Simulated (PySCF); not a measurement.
Species: C5H5NSi.
Cartesian coordinates in Å at the PBE0-D3(BJ)/def2-SVP level; atoms count from 1:
```
atom  x, y, z in Å
C1    -0.559    2.458    1.005
C2    -0.474    1.454    0.321
Si3   -0.242   -0.071   -0.680
C4    -1.443   -1.332   -0.120
C5    -2.249   -2.160    0.260
N6     1.369   -0.729   -0.500
C7     2.276   -0.251    0.236
H8    -0.646    3.346    1.607
H9    -0.458    0.234   -2.117
H10   -2.962   -2.893    0.593
H11    3.268   -0.738    0.282
H12    2.159    0.655    0.869
```

Computed, not measured: PBE0-D3(BJ)/def2-SVP geometry optimisation, gas phase (PySCF).

Take the most abundant isotopes and a rigid rotor. The values belong to one conformer with, in the numbering `[CH:1]#[C:2][SiH:3]([C:4]#[CH:5])[N:6]=[CH2:7]`, C2–Si3–N6–C7 1°.

(1) What are A, B and C (MHz)?

(2) What kind of rotor is it?

(3) Is it planar, by Δ = Ic − Ia − Ib?

(4) Give the other two planar moments, Paa and Pbb, and the rms extents of the mass along the axes.

(5) Where do the levels up to J = 2 lie, in cm⁻¹?

(6) Which lines would a microwave search look for?

## Answers

(1) Ia = 201.55, Ib = 274.41, Ic = 419.57 u·Å²; 505379 MHz·u·Å²/I gives A = 2508, B = 1842, C = 1205 MHz.

(2) An asymmetric top; Ray's κ = -0.022.

(3) Not planar: Δ = Ic − Ia − Ib = -56.38 u·Å². For a rigid frame Δ = −2 Σ m c², so Σ m c² = 28.19 u·Å² lies off the ab plane: 7.63 from hydrogen and 20.56 from heavier atoms. The atom farthest from that plane is 2.11 Å away.

(4) Paa = Σ m a² = (Ib + Ic − Ia)/2 = 246.21 and Pbb = Σ m b² = (Ia + Ic − Ib)/2 = 173.35 u·Å². With the mass M = 107.02 u, the rms extents √(P/M) along a, b and c are 1.52, 1.27, 0.51 Å.

(5) Above 0(0,0):
J = 1: 1(0,1) 0.1016, 1(1,1) 0.1238, 1(1,0) 0.1451
J = 2: 2(0,2) 0.2952, 2(1,2) 0.3058, 2(1,1) 0.3696, 2(2,1) 0.4362, 2(2,0) 0.4458
The levels of one J sum to (2J + 1)J(J + 1)(A + B + C)/3.

(6) The dipole components are |μa| = 1.03 D, |μb| = 0.87 D, |μc| = 1.23 D. Intensities carry the squares of the components, which stand as 0.70 : 0.50 : 1.00 (a : b : c). Some of the stronger lines:

```
type  branch         J(Ka,Kc)   MHz  lower level (cm⁻¹)
   c       Q  2(1,2) ← 2(0,2)   317               0.295
   a       Q  1(1,0) ← 1(1,1)   637               0.124
   c       Q  1(1,1) ← 1(0,1)   666               0.102
   b       Q  1(1,0) ← 1(0,1)  1303               0.102
   a       Q  2(1,1) ← 2(1,2)  1912               0.306
   c       Q  2(2,1) ← 2(1,1)  1997               0.370
   b       Q  2(1,1) ← 2(0,2)  2228               0.295
   b       Q  2(2,0) ← 2(1,1)  2286               0.370
   a       R  1(0,1) ← 0(0,0)  3046               0.000
   b       R  1(1,1) ← 0(0,0)  3712               0.000
   b       Q  2(2,1) ← 2(1,2)  3909               0.306
   c       R  1(1,0) ← 0(0,0)  4349               0.000
   b       R  2(0,2) ← 1(1,1)  5138               0.124
   a       R  2(1,2) ← 1(1,1)  5455               0.124
   a       R  2(0,2) ← 1(0,1)  5804               0.102
   b       R  2(1,2) ← 1(0,1)  6121               0.102
   a       R  2(1,1) ← 1(1,0)  6730               0.145
   c       R  2(1,1) ← 1(0,1)  8033               0.102
   b       R  2(2,1) ← 1(1,0)  8727               0.145
   c       R  2(2,0) ← 1(1,0)  9015               0.145
   c       R  2(2,1) ← 1(1,1)  9364               0.124
   b       R  2(2,0) ← 1(1,1)  9653               0.124
```

Not checked by PBE0-D3(BJ)/def2-SVP frequencies. No vibrational averaging or centrifugal distortion is included, and the geometry carries the error of its method. Quadrupole hyperfine structure (14N) is left out.

Timing: the PBE0-D3(BJ)/def2-SVP geometry optimisation behind this (12 atoms in its input) took 48 s on one thread of Arm Neoverse V1, with a peak memory of 0.52 GiB. The host was shared with other jobs.
